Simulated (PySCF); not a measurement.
Computed with B3LYP-D3(BJ)/def2-TZVP in PySCF. Isolated molecules, 0 K electronic values unless said otherwise. One relaxed conformer stands for a flexible species; it need not be the lowest. B3LYP has the VWN-RPA correlation part, as in Gaussian. Excitations are Tamm–Dancoff values on a coarser integration grid. The basis has no diffuse functions, so Rydberg states are missing or too high.

Reference species (SMILES): `C=C/C=C/OC` (C–C–C–C torsion -180°, C–C–O–C torsion 0°) (neutral, multiplicity 1).

| Quantity | Value |
|---|---|
| LUMO | -0.50 eV |
| S1–T1 gap (TDA) | 2.66 eV |
| HOMO–LUMO gap | 5.35 eV |
| T1 excitation (TDA) | 3.22 eV |

Changed species: `C=CC(=C)OC` (C–C–C–O torsion 0°, C–C–O–C torsion 0°).

Give the shifts of the LUMO, S1–T1 gap (TDA), HOMO–LUMO gap and T1 excitation (TDA).

the LUMO drops by 0.33 eV, to -0.83 eV; the S1–T1 gap (TDA) falls by 0.29 eV, to 2.37 eV; the HOMO–LUMO gap goes up by 0.08 eV, to 5.43 eV; the T1 excitation (TDA) rises by 0.08 eV, to 3.30 eV.
